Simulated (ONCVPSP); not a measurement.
**Pseudopotentials across the periodic table**

Generated with ld1.x 7.5 (TM, RRKJ, ultrasoft, PAW), atompaw 4.2 or ONCVPSP 4.0.1. The cutoff is in Ry: for ld1.x and atompaw files where the sum of valence levels is converged to 10 mRy in a Bessel basis, for ONCV files where the hardest occupied wave has 1 mHa per electron of residual kinetic energy. The error is the largest all-electron minus pseudo excitation energy over each file’s own test configurations (ionisations up to +4, promotions, holes and added fractions of an electron), all of which were solved. The labels leave out finer settings (local radius, basis sizes, second energies), which also bear on the numbers. Spin-polarised tests are not counted. The rows are a selection from randomly drawn settings: files with unsolved tests, undetermined cutoffs or missed reference levels are left out.

A true bound ghost makes a file unfit for plane-wave use even where its test errors are small: the radial tests pick states by their node count and pass the ghost by.

```tsv
element	potential	cutoff (Ry)	largest error (meV)	bound ghosts
Cl	ONCV, PBEsol, fully relativistic, rc 0.60/0.60/0.55 (spd), local smoothed, core correction yes, reference 2s2 2p6 3s2 3p3, qcut 18.6/20/14.9, projectors 2/2/2	355	+15	none
Sc	ONCV, LDA (Perdew-Wang 92), non-relativistic, rc 1.90/2.15/2.75 (spd), local smoothed, core correction no, reference 3s2 3p6 3d1 4s1.75 4p0.25, qcut 6/5.3/6, projectors 2/2/2	27	+19	none
Mn	ONCV, PW91, scalar-relativistic, rc 2.50/2.35/1.95 (spd), local smoothed, core correction yes, reference 3d5 4s2, qcut 2.2/3.4/7.3, projectors 1/2/2	46	-422	none
As	ONCV, PBEsol, scalar-relativistic, rc 1.56/1.98/0.74 (spd), local smoothed, core correction yes, reference 3d10 4s2 4p3, qcut 3/4.1/22, projectors 2/1/2	371	-30	s, p
Pt	ONCV, PBE, scalar-relativistic, rc 1.45/2.10/2.15 (spd), local smoothed, core correction yes, reference 5s2 5p6 5d9 6p1, qcut 7.6/7.3/8.4, projectors 2/2/2	48	-4.9	none
Am	ONCV, PBE, fully relativistic, rc 2.65/2.60/1.15/1.05 (spdf), local smoothed, core correction no, reference 5d10 5f6 6s2 6p6 6d1 7s2, qcut 4.2/6.2/12.9/11.9, projectors 2/1/2/1	139	+44	s, p3/2, p1/2
Lr	ONCV, PBE, scalar-relativistic, rc 2.70/3.30/3.20/1.05 (spdf), local smoothed, core correction no, reference 5f13 6d1 7s2 7p1, qcut 2.3/2.8/5.9/18.9, projectors 2/2/3/3	207	-740	s, p
```

Problem. Fill in the row for Co: ONCV, PBE, scalar-relativistic, rc 2.55/1.20/1.20 (spd), local smoothed, core correction yes, reference 3p6 3d7 4s2, qcut 2.3/13.9/10.9, projectors 2/2/2.

Solution. cutoff 110 Ry, largest error -151 meV, bound ghosts: none.

Problem. Fill in the row for Te: ONCV, PBE, scalar-relativistic, rc 1.65/1.70/1.40 (spd), local smoothed, core correction yes, reference 4d10 5s1 5p5, qcut 3.3/5.8/9, projectors 2/2/2.

Solution. cutoff 103 Ry, largest error -15 meV, bound ghosts: s, p.

Problem. Fill in the row for Cr: ONCV, PBE, scalar-relativistic, rc 1.25/1.20/1.90 (spd), local smoothed, core correction yes, reference 3s2 3p6 3d4, qcut 12/10/9.1, projectors 1/3/1.

Solution. cutoff 84 Ry, largest error -97 meV, bound ghosts: none.

Time and hardware: 10 timed runs behind this took 2.8 to 8.2 s of wall time each (median 3.6 s), on one thread (processor not recorded).
